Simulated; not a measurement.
H2Si2, SMILES `[Si]=[SiH2]` (charge 0, multiplicity 3).

Cartesian coordinates (Å):
SMILES: [Si]=[SiH2]
```xyz
4

Si     2.1614    -0.0532     0.0115
Si    -0.1217     0.0030    -0.0006
H     -1.0490    -1.1646    -0.0053
H     -0.9906     1.2148    -0.0056
```
Charge 0, spin multiplicity 3.

Frozen-core energies in cc-pVDZ from the program at a geometry from B3LYP-D3(BJ)/def2-TZVP; the HF reference has <S^2> = 2.03 and the T1 diagnostic is 0.021.

```tsv
level	energy (Ha)
HF	-578.93268
MP2	-579.08089
CCSD	-579.12023
```

Task: Estimate the energies of CCSD(T), CCSDT and CCSDT(Q), and give each level's difference from CCSDT(Q).

Result: 
| level | energy (Ha) | difference from CCSDT(Q) (mHa) |
|---|---|---|
| MP2 | -579.08089 | 47.46 |
| CCSD | -579.12023 | 8.12 |
| CCSD(T) | -579.12648 | 1.87 |
| CCSDT | -579.12798 | 0.37 |
| CCSDT(Q) | -579.12835 | 0.00 |
